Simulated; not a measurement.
Reaction (substitution at a C–Cl bond): `N[SiH](O)CCl` + NH₃ → `NC[SiH](N)O` + HCl

Calculated with an electronic-structure code (gas phase, PBE0-D4/def2-TZVP geometries, no zero-point term in ΔE). CCSD(T)/CBS adds triple-zeta CCSD(T) − MP2 to the extrapolated MP2 energy (def2 sets, frozen cores). This one scheme is used for every species. Functionals use def2-TZVPP. One conformer a species, not always the lowest.

Is it downhill or uphill in electronic energy at CCSD(T)/CBS, and by how much? (Best estimate.)

The program gave: Uphill: ΔE = +24.1 kJ/mol.

What do these levels give: ωB97X-V, B2PLYP, PBE, PBE0, HF/def2-TZVPP, CCSD(T)/def2-TZVPP? (An estimate is asked.)

The program gave: ωB97X-V 20.5, B2PLYP 22.8, PBE 23.0, PBE0 21.3, HF/def2-TZVPP 20.3, CCSD(T)/def2-TZVPP 19.9 kJ/mol.

Largest T1 diagnostic among the species: 0.010.

Wall times of runs on species here: CCSD(T)/def2-TZVPP single point (4 runs), 0.25 s to 3.4 min each. They ran on 2 to 4 threads of various AMD EPYC and Arm Neoverse processors (where recorded). Some shared hosts; development build.
